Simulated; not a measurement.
Values are calculated unless marked as measured or tabulated.
Md32+, 69 electrons, occupied as [Xe] 4f14 5d1.

Code: a radial shooting solver on a logarithmic mesh with Libxc functionals. Model: scalar-relativistic Kohn-Sham, exchange-only LDA, spin-polarised, spherical densities, point nucleus; open shells are filled with parallel spins first (spin-orbit coupling, left out, can overturn this in heavy ions).

Energy parts (Ry):
total: -70360.9956
kinetic: 87208.9605
electron-nucleus: -177207.4040
Hartree: 20628.1296
exchange: -990.6817

Orbitals (lengths in bohr, moments of r in powers of bohr; <r^-3> diverges for s and p1/2):
orbital  occ.  eigenvalue (Ry)      <r>  <r^-3>
1s up       1        -10845.41  0.01177       -
1s down     1        -10845.40  0.01177       -
2s up       1        -2161.955  0.04940       -
2s down     1        -2161.927  0.04940       -
2p up       3        -1739.280  0.04751   71530
2p down     3        -1739.254  0.04751   71530
3s up       1        -613.3272   0.1278       -
3s down     1        -613.3110   0.1278       -
3p up       3        -498.5329   0.1345   18060
3p down     3        -498.5159   0.1345   18060
3d up       5        -414.3218   0.1229    1823
3d down     5        -414.2987   0.1229    1823
4s up       1        -213.7077   0.2728       -
4s down     1        -213.6791   0.2728       -
4p up       3        -176.0763   0.2978    5081
4p down     3        -176.0467   0.2978    5082
4d up       5        -143.8045   0.3060   479.8
4d down     5        -143.7697   0.3060   479.9
4f up       7        -111.6573   0.2923   112.7
4f down     7        -111.6225   0.2922   112.8
5s up       1        -97.27532   0.5260       -
5s down     1        -97.13967   0.5257       -
5p up       3        -83.73358   0.5788    1624
5p down     3        -83.57718   0.5785    1627
5d up       1        -70.97923   0.6225   150.0
5d down     0        -70.81437   0.6223   150.2

The highest occupied level is 5d up at -965.72 eV. The density falls to 0.001 e/bohr^3 at r = 1.37 bohr.

Cost: the run behind this took 0.27 s of wall time on one thread (processor not recorded).
